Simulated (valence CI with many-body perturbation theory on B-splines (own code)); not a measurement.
# Es²⁶⁺: E2, M1 decay

Calculated by configuration interaction combined with many-body perturbation theory (CI+MBPT): five valence electrons over a frozen Dirac-Fock core [Xe] 4f14, a basis of 7 s, 7 p, 8 d, 6 f, 4 g, 1 h functions for each j, with the one-electron correlation potential Σ1, the two-electron term Σ2, the three-electron term Σ3, Breit, model QED; selected CI, second order for the rest (own B-spline code, finite nucleus).

No measured spectrum was set against this ion. As an estimate, large intervals hold to a few tenths of a per cent, small ones and those within an open d or f shell to about a per cent. Only levels of the ground parity were solved; by the run's estimate the other parity begins above the list, which can be wrong where configurations are misplaced.

Lines 1 to 50 of 120 in falling wavelength, among levels below 594490 cm⁻¹, chosen from the decays that carry over 1 % of a level's rate. Wavelengths and rates use the calculated energies. Electric multipoles are in the length gauge, E1 and E2 with the static RPA response of the core. Weak lines are less certain than strong ones. Lines between different terms over intervals too small for the method are left out, as are lines whose strength nearly cancels. Branching is blank where the lifetime is uncertain.

Levels are named by their leading jj configuration (3d3/2^4 stands for four electrons in 3d with j = 3/2), which in mixed levels can hold well under half, so a name can repeat and another be missing. Letters in brackets count levels of one name in rising energy.

```csv
λ vac (nm),Upper,Lower,Type,A (s⁻¹),Branch %
1668,(5d3/2^3 5d5/2^2) J=11/2,(5d3/2^3 5d5/2^2) J=7/2 [a],E2,4.25e-07,
1216,(5d3/2^3 5d5/2^2) J=9/2,(5d3/2^3 5d5/2^2) J=11/2,M1,4.49e+00,6.1
703.4,(5d3/2^3 5d5/2^2) J=9/2,(5d3/2^3 5d5/2^2) J=7/2 [a],M1,2.76e+01,37.5
571.3,(5d3/2^3 5d5/2^2) J=5/2 [b],(5d3/2^3 5d5/2^2) J=3/2 [a],M1,3.99e+01,2.3
422.3,(5d3/2^3 5d5/2^2) J=1/2,(5d3/2^3 5d5/2^2) J=3/2 [a],M1,2.88e+02,70.9
339.3,(5d3/2^3 5d5/2^2) J=7/2 [b],(5d3/2^3 5d5/2^2) J=7/2 [a],M1,4.79e+01,4.5
270.9,(5d3/2^2 5d5/2^3) J=9/2 [c],(5d3/2^2 5d5/2^3) J=9/2 [b],M1,3.06e+02,1.5
238.1,(5d3/2^3 5d5/2^2) J=3/2 [b],(5d3/2^3 5d5/2^2) J=5/2 [b],M1,1.34e+02,2.3
224.3,(5d3/2^3 5d5/2^2) J=5/2 [b],(5d3/2^3 5d5/2^2) J=5/2 [a],M1,6.77e+02,39.1
221.8,(5d3/2^2 5d5/2^3) J=3/2 [c],(5d3/2^2 5d5/2^3) J=1/2 [b],M1,2.31e+02,1.1
173.3,(5d3/2^2 5d5/2^3) J=3/2 [c],(5d3/2^2 5d5/2^3) J=5/2 [c],M1,6.44e+02,2.9
168.1,(5d3/2^3 5d5/2^2) J=3/2 [b],(5d3/2^3 5d5/2^2) J=3/2 [a],M1,3.98e+02,6.9
129.9,(5d3/2^2 5d5/2^3) J=1/2 [a],(5d3/2^3 5d5/2^2) J=3/2 [b],M1,3.29e+03,4.8
121.4,(5d3/2^2 5d5/2^3) J=3/2 [a],(5d3/2^3 5d5/2^2) J=3/2 [b],M1,1.68e+03,1.7
119.2,(5d3/2^2 5d5/2^3) J=5/2 [b],(5d3/2^3 5d5/2^2) J=3/2 [b],M1,2.14e+03,3.9
117.6,(5d3/2^2 5d5/2^3) J=5/2 [d],(5d3/2^2 5d5/2^3) J=5/2 [b],M1,1.28e+03,3.2
115.5,(5d3/2^3 5d5/2^2) J=3/2 [b],(5d3/2^3 5d5/2^2) J=5/2 [a],M1,3.23e+02,5.6
97.29,(5d3/2^2 5d5/2^3) J=5/2 [c],(5d3/2^3 5d5/2^2) J=3/2 [b],M1,1.19e+04,17.5
96.08,(5d3/2^2 5d5/2^3) J=9/2 [a],(5d3/2^3 5d5/2^2) J=7/2 [b],M1,4.93e+03,13.2
95.77,(5d3/2^2 5d5/2^3) J=5/2 [d],(5d3/2^2 5d5/2^3) J=7/2 [a],M1,1.84e+03,4.6
93.89,(5d3/2^2 5d5/2^3) J=7/2 [a],(5d3/2^3 5d5/2^2) J=5/2 [b],M1,8.70e+03,15.7
93.74,(5d3/2^2 5d5/2^3) J=5/2 [a],(5d3/2^3 5d5/2^2) J=3/2 [a],M1,1.88e+03,1.9
91.27,(5d3/2^2 5d5/2^3) J=5/2 [a],(5d3/2^3 5d5/2^2) J=7/2 [a],M1,6.48e+03,6.5
90.95,(5d3/2 5d5/2^4) J=3/2 [a],(5d3/2^2 5d5/2^3) J=1/2 [b],M1,1.62e+03,1.2
90.18,(5d3/2^3 5d5/2^2) J=5/2 [a],(5d3/2^4 5d5/2) J=5/2,M1,4.59e+04,100.0
88.75,(5d3/2^2 5d5/2^3) J=7/2 [a],(5d3/2^3 5d5/2^2) J=9/2,M1,1.24e+04,22.4
88.64,(5d3/2^2 5d5/2^3) J=1/2 [a],(5d3/2^3 5d5/2^2) J=1/2,M1,2.00e+04,28.9
86.65,(5d3/2^2 5d5/2^3) J=1/2 [b],(5d3/2^3 5d5/2^2) J=3/2 [b],M1,1.25e+03,2.4
85.65,(5d3/2^2 5d5/2^3) J=11/2,(5d3/2^3 5d5/2^2) J=9/2,M1,5.51e+03,14.7
85.61,(5d3/2^2 5d5/2^3) J=5/2 [b],(5d3/2^3 5d5/2^2) J=7/2 [b],M1,5.95e+03,10.9
84.93,(5d3/2 5d5/2^4) J=7/2 [a],(5d3/2^2 5d5/2^3) J=5/2 [c],M1,8.93e+03,8.2
84.62,(5d3/2^2 5d5/2^3) J=3/2 [a],(5d3/2^3 5d5/2^2) J=1/2,M1,4.39e+03,4.4
83.80,(5d3/2^2 5d5/2^3) J=9/2 [a],(5d3/2^3 5d5/2^2) J=9/2,M1,4.22e+02,1.1
83.32,(5d3/2 5d5/2^4) J=5/2 [a],(5d3/2^2 5d5/2^3) J=3/2 [a],M1,1.08e+04,6.8
83.06,(5d3/2 5d5/2^4) J=9/2,(5d3/2^2 5d5/2^3) J=7/2 [c],M1,7.47e+03,9.7
81.58,(5d3/2 5d5/2^4) J=3/2 [a],(5d3/2^2 5d5/2^3) J=5/2 [c],M1,9.71e+03,7.2
81.15,(5d3/2 5d5/2^4) J=7/2 [a],(5d3/2^2 5d5/2^3) J=9/2 [b],M1,8.25e+03,7.6
80.42,(5d3/2^2 5d5/2^3) J=3/2 [a],(5d3/2^3 5d5/2^2) J=5/2 [b],M1,1.70e+04,17.1
80.02,(5d3/2^2 5d5/2^3) J=11/2,(5d3/2^3 5d5/2^2) J=11/2,M1,3.20e+04,85.3
79.43,(5d3/2^2 5d5/2^3) J=5/2 [b],(5d3/2^3 5d5/2^2) J=5/2 [b],M1,2.00e+04,36.7
78.80,(5d3/2^2 5d5/2^3) J=7/2 [a],(5d3/2^3 5d5/2^2) J=7/2 [a],M1,2.01e+04,36.3
78.40,(5d3/2^2 5d5/2^3) J=9/2 [a],(5d3/2^3 5d5/2^2) J=11/2,M1,1.24e+04,33.3
77.18,(5d3/2 5d5/2^4) J=11/2,(5d3/2^2 5d5/2^3) J=9/2 [b],M1,7.61e+03,8.7
76.80,(5d3/2^2 5d5/2^3) J=9/2 [b],(5d3/2^3 5d5/2^2) J=7/2 [b],M1,5.77e+03,8.7
74.95,(5d3/2^2 5d5/2^3) J=7/2 [b],(5d3/2^3 5d5/2^2) J=7/2 [b],M1,6.55e+03,33.4
74.88,(5d3/2^2 5d5/2^3) J=9/2 [a],(5d3/2^3 5d5/2^2) J=7/2 [a],M1,1.94e+04,52.0
74.76,(5d3/2^2 5d5/2^3) J=5/2 [a],(5d3/2^3 5d5/2^2) J=5/2 [a],M1,9.14e+04,91.3
74.03,(5d3/2^3 5d5/2^2) J=7/2 [a],(5d3/2^4 5d5/2) J=5/2,M1,2.30e+04,99.2
73.69,(5d3/2^2 5d5/2^3) J=5/2 [c],(5d3/2^3 5d5/2^2) J=7/2 [b],M1,1.91e+04,28.0
73.26,(5d3/2^2 5d5/2^3) J=1/2 [a],(5d3/2^3 5d5/2^2) J=3/2 [a],M1,4.57e+04,66.2
```

Time and hardware: the run behind this took 5.9 min on one thread of Arm Neoverse V1. The host was shared with other jobs, which can slow a run.
